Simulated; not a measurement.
All-electron atom: Db I in [Rn] 5f14 6d3.5 7s1.5 (fractional occupations, a model configuration).

Calculated with a radial shooting solver on a logarithmic mesh with Libxc functionals: Dirac Kohn-Sham, PBE, spin-unpolarised, spherical densities, point nucleus; open shells are shared between the two j in proportion to 2j + 1.

Energy parts (eV):
total: -1082820.75
kinetic: 1466881.11
electron-nucleus: -2927020.81
Hartree: 394149.93
exchange-correlation: -16830.98

Orbitals (lengths in bohr, moments of r in powers of bohr; <r^-3> diverges for s and p1/2):
| orbital | occ. | eigenvalue (eV) | <r^-3> | <r^4> | <1/r> |
|---|---|---|---|---|---|
| 1s1/2 | 2 | -161814.3 | - | 9.201e-08 | 162.0 |
| 2s1/2 | 2 | -31880.64 | - | 0.00001157 | 42.32 |
| 2p1/2 | 2 | -30832.17 | - | 6.329e-06 | 42.04 |
| 2p3/2 | 4 | -23238.63 | 57760 | 0.00001576 | 26.61 |
| 3s1/2 | 2 | -8372.177 | - | 0.0004138 | 15.02 |
| 3p1/2 | 2 | -7903.095 | - | 0.0003427 | 14.85 |
| 3p3/2 | 4 | -6093.537 | 15210 | 0.0006628 | 10.74 |
| 3d3/2 | 4 | -5406.039 | 2742 | 0.0004049 | 10.65 |
| 3d5/2 | 6 | -5074.252 | 1928 | 0.0004824 | 9.960 |
| 4s1/2 | 2 | -2294.738 | - | 0.007923 | 6.408 |
| 4p1/2 | 2 | -2077.022 | - | 0.007826 | 6.273 |
| 4p3/2 | 4 | -1575.131 | 4314 | 0.01391 | 4.872 |
| 4d3/2 | 4 | -1247.550 | 750.9 | 0.01356 | 4.702 |
| 4d5/2 | 6 | -1161.681 | 510.8 | 0.01569 | 4.459 |
| 4f5/2 | 6 | -730.2800 | 135.5 | 0.01374 | 4.232 |
| 4f7/2 | 8 | -705.7597 | 124.3 | 0.01471 | 4.141 |
| 5s1/2 | 2 | -549.4283 | - | 0.1229 | 2.928 |
| 5p1/2 | 2 | -457.4784 | - | 0.1394 | 2.806 |
| 5p3/2 | 4 | -321.8731 | 1157 | 0.2509 | 2.263 |
| 5d3/2 | 4 | -191.3328 | 176.3 | 0.3638 | 2.048 |
| 5d5/2 | 6 | -171.6527 | 117.2 | 0.4291 | 1.947 |
| 5f5/2 | 6 | -24.3810 | 19.27 | 1.730 | 1.484 |
| 5f7/2 | 8 | -21.0539 | 17.14 | 2.005 | 1.440 |
| 6s1/2 | 2 | -83.2067 | - | 2.727 | 1.234 |
| 6p1/2 | 2 | -54.2712 | - | 4.176 | 1.106 |
| 6p3/2 | 4 | -31.6255 | 176.1 | 9.694 | 0.8679 |
| 6d3/2 | 1.4 | -3.4052 | 10.60 | 114.0 | 0.5373 |
| 6d5/2 | 2.1 | -2.3217 | 5.984 | 195.9 | 0.4826 |
| 7s1/2 | 1.5 | -6.3075 | - | 201.9 | 0.4023 |

The highest occupied level is 6d5/2 at -2.322 eV. Summed over all electrons, <r^2> = 87.96 bohr^2, which gives a Langevin (diamagnetic) susceptibility term of -69.7 x 10^-6 cm^3/mol.

Cost: the run behind this took 0.27 s (wall time) on one thread (processor not recorded).
